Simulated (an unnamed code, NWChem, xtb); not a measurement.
## Ligand exchange: HOF + SiH3(InH2) → SiH3(OH) + InH2F

Species: HOF (hypofluorous acid) `OF`, singlet; SiH3(InH2), singlet; SiH3(OH) (silanol), singlet; InH2F `[F][InH2]`, singlet. The partners trade F for SiH3: O–F and In–SiH3 bonds give way to O–SiH3 and In–F.

Shapes, held fixed at every level: PBE0-D4/def2-TZVP. Programs: unnamed code, xtb 6.7.1. Electronic energies: no zero-point or thermal term.

| level | kind | ΔE (kJ/mol) | less CCSD(T)/def2-TZVPP | core time (sum over the molecules) |
| --- | --- | --- | --- | --- |
| GFN2-xTB | semi-empirical | -567.2 | -20.6 | – |
| SPW92/def2-TZVPP | LDA | -519.3 | +27.3 | 7 s |
| B3LYP-D4/def2-TZVPP | global hybrid | -541.6 | +5.0 | 9.4 s |
| PBE0-D4/def2-TZVPP | global hybrid | -527.3 | +19.3 | 6.7 s |
| r2SCAN0-D4/def2-TZVPP | global hybrid | -554.0 | -7.4 | 12 s |
| wB97M-V/def2-TZVPP | range-separated hybrid | -546.5 | +0.1 | 27 s |
| MP2/def2-TZVPP | perturbation theory | -579.2 | -32.6 | – |
| CCSD(T)/def2-TZVPP | coupled cluster or CI | -546.6 | 0.0 | 57 s |

The highest level, CCSD(T)/def2-TZVPP, gives ΔE = -546.6 kJ/mol; the levels span -579.2 to -519.3. The column of differences is taken from that level and isn't an error. No measured value is set beside it here. For atoms past krypton def2 sets carry core potentials with scalar relativity. Outer-core shells of In are correlated, in sets that cover them unevenly. Core time is wall time times threads, on shared x86 and Arm servers, and rough.

Run times: PBE0-D4/def2-TZVP vibrational analysis in the unnamed code (3 runs, 3 to 6 atoms), 3.3 to 22 s each on 2 threads. Some hosts were shared with other jobs. The unnamed code was a development build.
